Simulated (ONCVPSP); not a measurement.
**Building the ONCV potential for americium (Am) (PBE, fully relativistic).**

```json
{"Element": "Am", "Generator": "ONCVPSP 4.0.1", "Type": "optimised norm-conserving Vanderbilt (ONCV)", "Functional": "PBE", "Relativity": "fully relativistic", "Frozen core": "[Xe] 4f14 5d10", "Valence charge": "17", "Reference configuration": "5f7 6s2 6p6 (charge +2)", "Partial waves": "6s: rc 2.35 bohr, ncon 4, nbas 7, qcut 5.6 1/bohr, 2 projectors, debl 1.2 Ha; 6p: rc 2.85 bohr, ncon 4, nbas 9, qcut 5.8 1/bohr, 2 projectors, debl 2.8 Ha; d scattering state at 0.43 Ha: rc 2.65 bohr, ncon 4, nbas 8, qcut 4.3 1/bohr, 2 projectors, debl 0.5 Ha; 5f: rc 1.50 bohr, ncon 5, nbas 10, qcut 11.1 1/bohr, 2 projectors, debl 2.2 Ha", "Local potential": "polynomial inside 1.20 bohr (lpopt 5, dvloc0 6 Ha)", "Core correction": "Teter function, fcfact 1.75, rcfact 1"}
```

Open shells are filled in proportion to 2j + 1.

In the s channel the program set the typed energies aside and used -2.358, 0.050 Ha. In the p channel the program set the typed energies aside and used -1.246, 0.050 Ha (j = l + 1/2; the other j can differ). In the d channel the program set the typed energies aside and used 0.050, 0.550 Ha (j = l + 1/2; the other j can differ).

Poles of the logarithmic derivatives, all-electron (AE) and pseudo (PS). s: poles at -2.2, 2.6 (AE) and -2.2, 2.6 (PS) Ha. p3/2: poles at -1.1, 2.0 (AE) and -1.1, 1.6, 2.2 (PS) Ha. p1/2: poles at -1.6, 1.5 (AE) and -1.6, 1.4, 2.8 (PS) Ha. d5/2: poles at 0.3, 4.3 (AE) and 0.3, 3.6 (PS) Ha. d3/2: poles at 0.2, 4.1 (AE) and 0.2, 3.5 (PS) Ha. f7/2: poles at 0.6 (AE) and 0.6 (PS) Ha. f5/2: poles at 0.5 (AE) and 0.5 (PS) Ha. Test radii: s 2.38, p3/2 2.89, p1/2 2.89, d5/2 2.69, d3/2 2.69, f7/2 1.52, f5/2 1.52 bohr.

- Cutoffs needed: 51 Ha and 57 Ha (the cutoffs (Ha) at which the residual kinetic energy of the hardest occupied pseudo-wave falls to 1 and 0.1 mHa per electron)
- Ghost test: ghosts flagged at negative energy: s at -49.6 eV; GHOST(+) flagged for p3/2 at 44.6 eV, p1/2 at 70.1 eV; a true bound ghost makes a file unfit for plane-wave use
- Largest excitation error: +33 meV (all-electron minus pseudo) for 5f6 6s2 6p6, out of 4 test configurations
- rms error of d²Exc/dni dnj: 9.11 mHa without and 7.92 mHa with the model core

Time and hardware: the ONCVPSP run behind this took 7.9 s of wall time on one thread (processor not recorded).
